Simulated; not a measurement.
Species: Zn3.5+. Configuration: [Ar] 3d(up 4.5, down 4) (fractional occupations, a model configuration). Method: non-relativistic Kohn-Sham, TPSS, spin-polarised, spherical densities, point nucleus; meta-GGA in the generalised Kohn-Sham scheme; computed with a radial shooting solver on a logarithmic mesh with Libxc functionals.

Unscreened Slater integrals over Kohn-Sham orbitals (eV). They are taken over the spin-up orbitals.

integral,value
"F0(3d,3d)",31.750
"F2(3d,3d)",14.870
"F4(3d,3d)",9.2860
"F0(3d,3p)",33.100
"F2(3d,3p)",15.763
"G1(3d,3p)",19.362
"G3(3d,3p)",11.837
"F0(3d,3s)",33.543
"G2(3d,3s)",14.686
"F0(3p,3p)",34.827
"F2(3p,3p)",17.455
"F0(3p,3s)",35.294
"G1(3p,3s)",23.381
"F0(3s,3s)",35.809

Derived for the open shells (J is the average intra-shell exchange parameter used in DFT+U). 3d: Racah B = F2/49 - 5 F4/441 = 0.1982 eV, C = 35 F4/441 = 0.7370 eV, C/B = 3.72, F4/F2 = 0.624, J = (F2 + F4)/14 = 1.725 eV.

Cost: the calculation behind this took 0.17 s on one thread (processor not recorded).
